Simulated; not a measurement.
Consider the redistribution: `F[SiH2]N[SiH2]Cl` + `CO[Si](F)(Cl)Cl` → `CO[SiH2]N[SiH2]F` + `F[Si](Cl)(Cl)Cl`.

Program: an electronic-structure code. Geometries: PBE0-D4/def2-TZVP. ΔE: electronic, gas phase. CCSD(T)/CBS is the MP2 limit (def2-TZVPP, def2-QZVPP) plus CCSD(T) − MP2 in def2-TZVPP, frozen cores. DFT in def2-TZVPP. B3LYP here is the variant with VWN-RPA as its local correlation; programs differ in this. One conformer a species, not always the lowest.

```csv
level,ΔE (kJ/mol),difference from CCSD(T)/CBS
PBE-D4,21.8,-2.9
r2SCAN-D4,23.7,-1.0
PBE0-D4,23.9,-0.8
B3LYP-D4,24.8,0.1
ωB97X-V,24.8,0.1
ωB97M-V,24.0,-0.7
B2PLYP,24.2,-0.5
PBE,21.1,-3.6
r2SCAN,23.3,-1.4
PBE0,23.2,-1.5
B3LYP,23.9,-0.8
HF/def2-TZVPP,30.2,5.5
MP2/def2-TZVPP,23.9,-0.8
SCS-MP2/def2-TZVPP,24.4,-0.3
CCSD/def2-TZVPP,25.9,1.2
CCSD(T)/def2-TZVPP,25.1,0.4
HF/def2-QZVPP,30.1,5.4
MP2/def2-QZVPP,23.7,-1.0
SCS-MP2/def2-QZVPP,24.3,-0.4
HF/CBS(def2),30.1,5.4
MP2/CBS(def2),23.5,-1.2
CCSD/CBS(def2),25.5,0.8
CCSD(T)/CBS,24.7,0
```

Largest T1 diagnostic among the species: 0.011.

In def2-TZVPP, CCSD(T) changes the Hartree–Fock value by −5.1 kJ/mol (the triples alone add −0.8 kJ/mol) and MP2 changes it by −6.3 kJ/mol.

CCSD(T)/CBS has its own doubt, a few kJ/mol and more with outer-core shells, so smaller differences from it don't rank the levels.

Wall-clock times of runs on species here (5 to 14 atoms): PBE-D4/def2-TZVPP single point (4 runs), 1.5 to 2.4 s each on 2 to 4 threads, plus one NVIDIA H100 GPU for one of the runs; PBE0-D4/def2-TZVP vibrational analysis (3 runs), 55 s to 1.9 min each on 4 threads. They ran on AMD EPYC 7R13 or Intel Xeon Platinum 8488C (where recorded). Some hosts and some GPUs were shared with other jobs. The program was a development build.
